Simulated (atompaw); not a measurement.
# Building the PAW (atompaw) potential for W (PBE, scalar-relativistic).

Input for atompaw 4.2.0.5:

```
W 74
GGA-PBE scalarrelativistic loggrid 2001 logderivrange -8 5 326
6 6 5 4 0 0
6 0 1
6 1 1
5 2 4
0 0 0
c
c
c
c
v
v
c
c
c
v
v
c
c
v
c
2
2.05 1.75 2.00 1.50
n
n
y
-0.05
n
custom polynom2 7 10 vanderbiltortho sinc
bessel
1.35
2.05
2.05
2.05
1.55
2.05
PWSCFOUT
UPFDX 0.0125d0 UPFXMIN -7.d0 UPFZMESH 74.d0
END
```

Command:

```bash
atompaw < W.input > W.log
```

Output (summary file):

```
Completed calculations for W (AE)

 Exchange-correlation type: GGA, Perdew-Burke-Ernzerhof

 Radial integration grid is logarithmic
 r0 =   9.2376146E-05 h =   6.8358348E-03   n =      2001 rmax =   8.0000000E+01

 Scalar relativistic calculation

 AEatom converged in  35 iterations
   nz     =  74.00
   delta  =       9.700784049961E-15

 All Electron Orbital energies:
  n  l      occupancy      energy
  1  0      2.0000000E+00 -5.1081522E+03
  2  0      2.0000000E+00 -8.8174216E+02
  3  0      2.0000000E+00 -2.0316210E+02
  4  0      2.0000000E+00 -4.2005967E+01
  5  0      2.0000000E+00 -5.9298946E+00
  6  0      1.0000000E+00 -4.9666590E-01
  2  1      6.0000000E+00 -7.7105448E+02
  3  1      6.0000000E+00 -1.7038915E+02
  4  1      6.0000000E+00 -3.1258030E+01
  5  1      6.0000000E+00 -3.2937229E+00
  6  1      1.0000000E+00 -1.5553699E-01
  3  2      1.0000000E+01 -1.3272222E+02
  4  2      1.0000000E+01 -1.7641954E+01
  5  2      4.0000000E+00 -4.3352612E-01
  4  3      1.4000000E+01 -2.5582569E+00

 Total energy
   Total                    :   -32284.69710682109871

 ---
 Completed calculations for W (SC)

 Exchange-correlation type: GGA, Perdew-Burke-Ernzerhof

 Radial integration grid is logarithmic
 r0 =   9.2376146E-05 h =   6.8358348E-03   n =      2001 rmax =   8.0000000E+01

 Scalar relativistic calculation

 SCatom converged in   4 iterations
   nz     =  74.00
   delta  =       3.535744240693E-14

 Valence Electron Orbital energies:
  n  l      occupancy      energy
   5  0      2.0000000E+00 -5.9298946E+00
   6  0      1.0000000E+00 -4.9666590E-01
   5  1      6.0000000E+00 -3.2937229E+00
   6  1      1.0000000E+00 -1.5553698E-01
   5  2      4.0000000E+00 -4.3352612E-01

 Total energy
   Total                    :   -32284.69710682499863
   Valence                  :     -759.07857310603458

 PAW parameters:
       lmax =            2
         rc =    2.0502777903466405
        irc =         1465
   rc_shape =    1.7519744698074742
    rc_vloc =    2.0086580325401306
    rc_core =    1.5073399854017788
   Vloc: truncated form - Vps(r)=A.sin(qr)/r for r<rc
   Projector type: improved polynomial pseudization + Vanderbilt ortho.
   Sinc^2 compensation charge shape zeroed at   1.7520E+00

 Number of basis functions     6
 No.   n  nodes  l      Energy         Cp coeff         Occ
  1    5    4    0   -0.5929895E+01  0.9326899E-01  0.2000000E+01
  2    6    5    0   -0.4966659E+00  0.1537650E+02  0.1000000E+01
  3    5    3    1   -0.3293723E+01  0.9062760E+01  0.6000000E+01
  4    6    4    1   -0.1555370E+00  0.3786627E+03  0.1000000E+01
  5    5    2    2   -0.4335261E+00 -0.1048800E+04  0.4000000E+01
  6  999    3    2   -0.5000000E-01 -0.3309629E+03  0.0000000E+00

 Eigenvalues of overlap operator (in the basis of projectors):
    1        1.60087496E-01
    2        4.52805609E-01
    3        1.63498146E+00
    4        1.37214298E+01
    5        9.28280634E+01
    6        8.20383358E+08

 Orbital leakage outside PAW augmentation regions
   orb  is_core?  %out_of_sphere
   1 0    T           0.00
   2 0    T           0.00
   3 0    T           0.00
   4 0    T           0.00
   5 0    F           1.22
   6 0    F          85.60
   2 1    T           0.00
   3 1    T           0.00
   4 1    T           0.00
   5 1    F           5.06
   6 1    F          96.35
   3 2    T          -0.00
   4 2    T           0.00
   5 2    F          40.03
   4 3    T           0.22

 Summary of PAW energies
   Total valence energy     :   -759.07442089657877
   Smooth energy            :     86.20317937782264
   One center               :   -845.27760027440138
   Smooth kinetic           :     35.87194827720116
   Vloc energy              :     37.48147502318193
   Smooth exch-corr         :    -18.04492918706284
   One-center xc            :   -627.19846638199704
```

The run took about 8.9 s on one core of a shared server CPU.
